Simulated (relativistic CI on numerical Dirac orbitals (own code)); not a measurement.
## Ra41+: q coefficients and field-shift factors

Calculated at this level of theory: Dirac-Coulomb-Breit CI, orbitals from a KLI potential per configuration, derivatives by finite differences, unscaled Slater integrals, QED left out (own radial code, finite nucleus).

Configuration list (outside the closed core [Ar] 3d10): 4s2 4p6 4d10 4f, 4s2 4p6 4d9 4f2, 4s2 4p6 4d10 5s, 4s2 4p5 4d10 4f2, 4s2 4p6 4d10 5p, 4s 4p6 4d10 4f2, 4s2 4p6 4d10 5d, 4s2 4p6 4d9 4f 5s. Levels of other configurations are missing.

With x = (α/α₀)² − 1 an excitation energy changes as ω = ω₀ + qx; K = 2q/ω₀ is the relative enhancement. Terms are leading LS components, so labels can repeat. The field-shift factor is F = δν/δ⟨r²⟩ for the transition from the lowest level.

Lowest level 4s2 4p6 4d10 4f 2F°_5/2.

```
                  Level  ω₀ (cm⁻¹)  q (cm⁻¹)  F (GHz/fm²)
4s2 4p6 4d10 4f 2F°_7/2      93495     87930         7.11
 4s2 4p6 4d9 4f2 4F_3/2    2117595     22300         62.5
 4s2 4p6 4d9 4f2 4F_5/2    2121132     15760         62.6
 4s2 4p6 4d9 4f2 4G_7/2    2145802     17790         63.1
4s2 4p6 4d9 4f2 2K_13/2    2166297      8038           63
 4s2 4p6 4d9 4f2 4H_9/2    2178139     13760           63
 4s2 4p6 4d9 4f2 4G_5/2    2182888     19530         63.9
4s2 4p6 4d9 4f2 4I_11/2    2193425     10700         63.4
 4s2 4p6 4d9 4f2 4D_3/2    2206359     28400         64.5
 4s2 4p6 4d9 4f2 4F_7/2    2207836     96200         69.2
 4s2 4p6 4d9 4f2 4G_7/2    2213831     21230         64.5
 4s2 4p6 4d9 4f2 4P_1/2    2225010     28570         63.7
 4s2 4p6 4d9 4f2 4F_9/2    2226936    101000         69.8
 4s2 4p6 4d9 4f2 4F_5/2    2235200    101700         69.7
4s2 4p6 4d9 4f2 4K_15/2    2236254     93740         69.7
 4s2 4p6 4d9 4f2 4H_9/2    2240796     21870         64.9
4s2 4p6 4d9 4f2 4H_11/2    2250711     97460         69.5
 4s2 4p6 4d9 4f2 4D_7/2    2250842    101200         70.3
4s2 4p6 4d9 4f2 4H_13/2    2261494     96120         69.7
 4s2 4p6 4d9 4f2 4D_5/2    2271107    101200         70.4
4s2 4p6 4d9 4f2 4K_17/2    2271707    108200         71.3
 4s2 4p6 4d9 4f2 2H_9/2    2274322     97190         70.3
4s2 4p6 4d9 4f2 4I_13/2    2284053     94440         70.3
```

At this charge energies of transitions that change n are usually good to better than 1 %, and those within a shell (Δn = 0) to a few per cent.

(1) Which transition from the lowest level has the largest |K|?

Results:

(1) 4s2 4p6 4d10 4f 2F°_7/2 at 93495 cm⁻¹, K = 1.88.
